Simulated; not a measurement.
The numbers below are computed, except where a source is named.
Ionisation of the hassium ion Hs2+, [Rn] 5f14 6d5 7s1, to [Rn] 5f14 6d4 7s1 as the strength of local exchange is varied. Level of theory: Dirac Kohn-Sham, Slater X-alpha exchange (alpha = 2/3 is LDA exchange), no correlation, spin-unpolarised, spherical densities, finite nucleus; open shells fill j = l - 1/2 first; Fermi nuclear charge, rms radius 5.97 fm (estimated from 0.836 A^(1/3) + 0.57 fm) (a radial shooting solver on a logarithmic mesh with Libxc functionals).

| alpha | E(Hs2+) (hartree) | exchange (hartree) | IE (eV) | -e of the level emptied (eV) | <r> of it (bohr) |
|---|---|---|---|---|---|
| 0.667 | -42828.3156 | -619.9260 | 25.880 | 20.601 (6d5/2) | 1.974 |
| 0.742 | -42898.0812 | -690.7962 | 27.043 | 21.685 (6d5/2) | 1.942 |
| 0.811 | -42962.3695 | -756.2043 | 28.140 | 22.710 (6d5/2) | 1.914 |
| 0.963 | -43104.3409 | -900.9925 | 30.639 | 25.058 (6d5/2) | 1.857 |
| 0.988 | -43127.7376 | -924.8986 | 31.061 | 25.456 (6d5/2) | 1.848 |
| 1.048 | -43183.9432 | -982.3797 | 32.088 | 26.425 (6d5/2) | 1.827 |

NIST Atomic Spectra Database: 29.3 +/- 0.5 eV (semi-empirical). The Delta-SCF value meets it near alpha = 0.88. Spin polarisation and multiplet splitting are left out, so open shells lie too high by an amount that depends on their filling.

Beside tabulated values, note that spin-unpolarised runs miss the spin-polarisation part of the exchange energy of open shells.

Cost: 12 timed runs behind this needed 0.25 to 0.27 s of wall time each (median 0.26 s), on one thread (processor not recorded).
